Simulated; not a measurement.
The numbers below are computed, except where a source is named.
How relativity changes the ionisation of the radium ion Ra5+ ([Hg] 6p3) to Ra6+ ([Hg] 6p2). Spin-unpolarised spherical Kohn-Sham, PBEsol, point nucleus unless stated (finite: rms radius 5.7211 fm), a radial shooting solver on a logarithmic mesh with Libxc functionals. A level marked "c x" has the speed of light scaled by that factor and shares open shells by 2j + 1; other Dirac levels either fill j = l - 1/2 first or share by 2j + 1.

| level | E(Ra5+) (hartree) | E(Ra6+) (hartree) | IE (eV) | HOMO | <r> HOMO (bohr) |
|---|---|---|---|---|---|
| non-rel. | -23087.8713 | -23085.4554 | 65.739 | 6p | 1.939 |
| scalar-rel. | -24962.5120 | -24960.0438 | 67.163 | 6p | 1.882 |
| scalar-rel., finite nucleus | -24951.1637 | -24948.6952 | 67.169 | 6p | 1.882 |
| Dirac, 2j+1 shares | -25038.3765 | -25035.8894 | 67.678 | 6p3/2 | 1.932 |
| Dirac, low j first | -25038.6432 | -25036.2707 | 64.560 | 6p3/2 | 1.938 |
| Dirac, 2j+1 shares, finite nucleus | -25026.8390 | -25024.3516 | 67.683 | 6p3/2 | 1.932 |
| Dirac, c x 0.85 | -26134.6800 | -26132.1516 | 68.801 | 6p3/2 | 1.934 |
| Dirac, c x 2 | -23495.4230 | -23492.9923 | 66.142 | 6p3/2 | 1.936 |
| Dirac, c x 10 | -23103.4199 | -23101.0035 | 65.754 | 6p3/2 | 1.939 |

NIST Atomic Spectra Database: 64 eV (theoretical). The relativistic part of the total energy of Ra5+ is -1939 hartree (Dirac, 2j+1 shares, finite nucleus), 8.4 % of the non-relativistic value. Spin polarisation and multiplet splitting of open shells are left out at every level.

Beside tabulated values, note that relativity, absent from the non-relativistic runs, is large for the heavy elements, and spin-unpolarised runs miss the spin-polarisation part of the exchange energy of open shells, and scalar-relativistic runs lack spin-orbit coupling.

Time and hardware: 18 timed runs behind this took 0.2 to 0.49 s of wall time each (median 0.29 s), on one thread of Intel Xeon Platinum 8259CL. The hosts were shared with other jobs.
